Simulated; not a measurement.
A further run on Cu(P(NMe2)3)(SMe) (C₇H₂₁CuN₃PS).

```yaml
crystal:
  periodic: [false, false, false]
  atoms:
    - {symbol: Cu, position_ang: [-0.104243, -0.290617, -2.088928]}
    - {symbol: P, position_ang: [0.124561, -0.202195, 0.062550]}
    - {symbol: N, position_ang: [-1.393477, 0.042501, 0.784974]}
    - {symbol: C, position_ang: [-2.591105, -0.291100, 0.035137]}
    - {symbol: C, position_ang: [-1.589826, 0.195779, 2.213081]}
    - {symbol: N, position_ang: [0.943053, -1.565493, 0.656883]}
    - {symbol: C, position_ang: [1.020194, -2.749258, -0.177802]}
    - {symbol: C, position_ang: [1.219906, -1.783398, 2.062866]}
    - {symbol: N, position_ang: [1.020802, 1.045292, 0.854399]}
    - {symbol: C, position_ang: [0.479532, 2.391525, 0.709465]}
    - {symbol: C, position_ang: [2.460816, 1.025062, 0.625407]}
    - {symbol: H, position_ang: [-2.344610, -0.387295, -1.037401]}
    - {symbol: H, position_ang: [-3.044777, -1.244151, 0.371811]}
    - {symbol: H, position_ang: [-3.350099, 0.504831, 0.145887]}
    - {symbol: H, position_ang: [-2.367431, 0.956431, 2.411033]}
    - {symbol: H, position_ang: [-1.915149, -0.747815, 2.695007]}
    - {symbol: H, position_ang: [-0.657428, 0.532794, 2.687653]}
    - {symbol: H, position_ang: [2.035023, -3.185209, -0.138790]}
    - {symbol: H, position_ang: [0.805170, -2.477095, -1.225630]}
    - {symbol: H, position_ang: [0.299213, -3.532249, 0.130099]}
    - {symbol: H, position_ang: [1.227329, -0.822753, 2.597183]}
    - {symbol: H, position_ang: [2.214657, -2.249447, 2.187321]}
    - {symbol: H, position_ang: [0.474730, -2.451221, 2.539666]}
    - {symbol: H, position_ang: [0.959082, 3.057190, 1.446347]}
    - {symbol: H, position_ang: [0.661911, 2.815122, -0.300930]}
    - {symbol: H, position_ang: [-0.603201, 2.393501, 0.890017]}
    - {symbol: H, position_ang: [2.733753, 1.380810, -0.390485]}
    - {symbol: H, position_ang: [2.953221, 1.684572, 1.359293]}
    - {symbol: H, position_ang: [2.856734, 0.008772, 0.748535]}
    - {symbol: S, position_ang: [-0.523887, -0.427499, -4.185886]}
    - {symbol: C, position_ang: [-0.932082, 1.319650, -4.586882]}
    - {symbol: H, position_ang: [-1.750613, 1.710280, -3.961707]}
    - {symbol: H, position_ang: [-1.261912, 1.358578, -5.637046]}
    - {symbol: H, position_ang: [-0.059849, 1.984095, -4.483117]}
basis:
  gaussian: {orbitals: cc-pVDZ}
hamiltonian: {xc: {name: r2SCAN0}}
scf: {omitted_lower_state_checks: [starts]}
```

```sh
$ dft run in.yaml --threads 6 --pin off --events-out ev --progress --plain --max-ram 7833MiB
```

Output, abridged:

```
Functional definition: r2SCAN0
4322 factors; their error is unknown
mean field evaluation 1: about -76812.3410 eV, gradient 9.1e1 eV
mean field evaluation 2: about -76741.5168 eV, gradient 3.0e2 eV
mean field evaluation 4: about -76827.9583 eV, gradient 1.5e1 eV
mean field evaluation 8: about -76828.2032 eV, gradient 3.9e-1 eV
mean field evaluation 16: about -76828.4453 eV, gradient 2.9e-3 eV
mean field -76828.44533149 eV, -2823.3932897415 hartree, gradient 2.8e-5 eV, S^2 0.000000; 0 other end points of the search recorded, 0 dependent functions left out
reference -76828.44534775 eV, -2823.3932903392 hartree; 72, 72 occupied and 252, 252 virtual orbitals, 4322 factors
Total energy: -76828.44534775 eV, -2823.3932903392 hartree
Checks for a lower state left out: starts
```

Run time 21 s (6 threads of Intel Xeon on a shared host), peak host memory 2.4 GiB.
